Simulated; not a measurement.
Consider the ligand exchange at the Si–C bond: `[SiH3]C#CS[SiH3]` + `N[SiH](N)N` → `N[SiH](N)N[SiH3]` + `C#CS[SiH3]`.

Program: an electronic-structure code. Geometries: PBE0-D4/def2-TZVP. ΔE: electronic, gas phase. CCSD(T)/CBS adds triple-zeta CCSD(T) − MP2 to the extrapolated MP2 energy (def2 sets, frozen cores). Functionals use def2-TZVPP. Each species was taken in one conformer, which may not be the lowest.

`[SiH3]C#CS[SiH3]`:

```xyz
11

Si   -1.926   -0.914   -1.670
C    -0.293   -0.443   -1.032
C     0.798   -0.128   -0.602
S     2.317    0.299   -0.036
Si    1.648    0.968    1.904
H    -1.945   -2.362   -1.996
H    -2.236   -0.133   -2.894
H    -2.950   -0.630   -0.633
H     1.004   -0.157    2.621
H     2.883    1.406    2.597
H     0.699    2.093    1.740
```

`N[SiH](N)N`:

Z-matrix (Å, degrees):
```
Si
N 1 1.716
N 1 1.716 2 123.1
N 1 1.711 2 104.0 3 117.3
H 1 1.491 2 103.6 3 -116.5
H 2 1.006 1 120.2 3 83.5
H 2 1.007 1 121.2 3 -64.5
H 3 1.006 1 120.2 2 -83.5
H 3 1.007 1 121.2 2 64.5
H 4 1.006 1 120.0 2 -171.6
H 4 1.006 1 120.0 2 41.7
```

`N[SiH](N)N[SiH3]`:

Z-matrix (Å, degrees):
```
Si
N 1 1.716
N 1 1.718 2 103.2
N 1 1.714 2 122.9 3 -118.9
H 1 1.487 2 103.9 3 123.3
H 2 1.006 1 120.5 3 -149.8
H 2 1.007 1 122.4 3 58.5
Si 3 1.727 1 125.7 2 25.7
H 3 1.008 1 117.0 2 -163.8
H 4 1.007 1 120.1 2 -82.5
H 4 1.007 1 121.3 2 65.3
H 8 1.489 3 112.4 1 -70.1
H 8 1.489 3 107.1 1 171.5
H 8 1.487 3 112.9 1 51.9
```

`C#CS[SiH3]`:

```xyz
8

C     1.327   -0.665   -1.803
C     1.255   -0.242   -0.678
S     1.198    0.349    0.895
Si   -0.951    0.386    1.053
H     1.393   -1.038   -2.798
H    -1.514    1.295    0.028
H    -1.491   -0.983    0.883
H    -1.218    0.897    2.420
```

Task: Is it downhill or uphill in electronic energy at CCSD(T)/CBS, and by how much? (Estimate.)

Result: Computed: Downhill: ΔE = -3.1 kcal/mol.

Task: What do these levels give: PBE0-D4, PBE, CCSD/def2-TZVPP, CCSD(T)/def2-TZVPP, HF/def2-QZVPP, SCS-MP2/def2-QZVPP? (Estimate.)

Result: The calculation gave: PBE0-D4 -2.1, PBE -0.3, CCSD/def2-TZVPP -3.5, CCSD(T)/def2-TZVPP -3.1, HF/def2-QZVPP -3.8, SCS-MP2/def2-QZVPP -2.9 kcal/mol.

Largest T1 diagnostic among the species: 0.013.

From PBE to PBE0 (25 % exact exchange), in def2-TZVPP and without D4, ΔE moves by −1.0 kcal/mol. The D4 term adds −1.4 kcal/mol with B3LYP and −0.8 kcal/mol with PBE0; it sums over pairs of atoms, weighted by their polarisabilities, and B3LYP, whose exchange is more repulsive, gets the larger term.

B3LYP here is the variant with VWN-RPA as its local correlation; programs differ in this.

Wall times of runs on species here (8 to 14 atoms): PBE0-D4/def2-TZVPP single point (4 runs), 2.2 to 4.7 s each; MP2/def2-QZVPP single point (4 runs), 16 to 47 s each; PBE0-D4/def2-TZVP relaxation (4 runs), 18 to 42 s each; PBE0-D4/def2-TZVP vibrational analysis (2 runs), 89 s to 2.4 min each; CCSD(T)/def2-TZVPP single point (4 runs), 71 s to 17 min each. They ran on 2 to 4 threads of Arm Neoverse V1 or Arm Neoverse V2. The hosts were shared with other jobs. The program was a development build.
